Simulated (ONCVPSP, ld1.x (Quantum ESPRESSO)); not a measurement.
# Hardness and transferability of assorted potentials

Generated with ld1.x 7.5 (TM, RRKJ, ultrasoft, PAW), atompaw 4.2 or ONCVPSP 4.0.1. The cutoff is in Ry: for ld1.x and atompaw files where the sum of valence levels is converged to 10 mRy in a Bessel basis, for ONCV files where the hardest occupied wave has 1 mHa per electron of residual kinetic energy. The error is the largest all-electron minus pseudo excitation energy over each file’s own four to seven test configurations (ionisations up to +4, promotions, holes and added fractions of an electron), all of which were solved. The labels leave out finer settings (local radius, basis sizes, second energies), which also bear on the numbers. Spin-polarised tests are not counted. The rows are a selection from randomly drawn settings: files with unsolved tests, undetermined cutoffs or missed reference levels are left out.

A true bound ghost makes a file unfit for plane-wave use even where its test errors are small: the radial tests pick states by their node count and pass the ghost by.

```csv
element,potential,cutoff (Ry),largest error (meV),bound ghosts
K,"ONCV, PBE, scalar-relativistic, rc 2.10/1.75/2.10 (spd), local smoothed, core correction no, reference 3s2 3p6 4s1, qcut 7.1/8.7/4.8, projectors 2/2/1",26,-78,none
Co,"ONCV, PBE, scalar-relativistic, rc 2.45/2.35/1.00 (spd), local smoothed, core correction yes, reference 3d7 4s2, qcut 2.5/3.3/15.9, projectors 2/2/2",189,-267,s
Ni,"ONCV, PW91, scalar-relativistic, rc 1.30/1.10/0.90 (spd), local smoothed, core correction yes, reference 3s2 3p6 3d9 4s1, qcut 7.9/11.3/20.4, projectors 3/2/2",272,-153,none
Rb,"TM, LDA (PZ), scalar-relativistic, rc 4.20/4.20/3.15 (spd), local s, core correction no, reference 5s1 5p0",6,+65,none
Mo,"ONCV, PBEsol, scalar-relativistic, rc 2.00/1.80/1.50 (spd), local d, core correction yes, reference 4s2 4p6 4d5 5s1, qcut 5.8/6.6/6.6, projectors 2/1/0",37,+18,none
Bi,"ONCV, PBE, scalar-relativistic, rc 1.35/1.35/1.85 (spd), local smoothed, core correction yes, reference 5s2 5p6 5d10 6s2 6p1, qcut 8.5/11.2/6.7, projectors 2/2/2",84,-13,none
Cm,"ONCV, LDA (Perdew-Zunger), fully relativistic, rc 2.50/2.35/2.45/1.40 (spdf), local smoothed, core correction yes, reference 5f7 6s2 6p6 6d1 7s1.5 7p0.5, qcut 5.2/6.7/3.7/14.6, projectors 2/2/2/2",135,-13,"s, p3/2, p1/2"
```

**Question.** Fill in the row for Cd: ONCV, PBE, scalar-relativistic, rc 1.40/1.40/1.90 (spd), local p, core correction no, reference 4s2 4p6 4d10 5s1.75, qcut 7.5/12/9.6, projectors 2/0/1.

**Answer.** cutoff 79 Ry, largest error +8.2 meV, bound ghosts: none.

Run times: 8 timed runs behind this took 3.6 to 28 s of wall time each (median 5 s), on one thread (processor not recorded).
